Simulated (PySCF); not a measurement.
## Worked example: refractive index and permittivity of the vapour

B(H)2(Cl)(HNMe2) (C2H9BClN), SMILES ClB.CNC (of its parts, which are bonded in the computed structure), neutral, multiplicity 1.

Geometry optimised at B3LYP-D3(BJ)/def2-SVP. The structure was generated by enumeration; whether it is a known compound was not checked.

B3LYP/def2-TZVP (PySCF) gives a mean static polarisability of 62.5 bohr³ and a dipole moment of 6.04 D. Take an ideal gas at 298.15 K and 0.01 bar, whether or not the substance is that volatile.

### Question
Work out n − 1 in the optical limit and the static ε − 1.

### Answer

Polarisability volume α' = 62.5 × 0.148185 = 9.26 Å³. Number density N = p/kT = 2.43e-7 Å⁻³.
Dilute limit of Lorentz–Lorenz: n − 1 = 2π N α' = 1.4e-5.
Orientation term of Debye: μ²/(3kT) = 8.098 Å³ × μ²(D²) = 295.42 Å³.
ε − 1 = 4π N (α' + μ²/3kT) = 0.00093. Orientation of the dipole supplies 97 % of the static response; it can't follow optical fields. Vibrational polarisation and dispersion are left out.
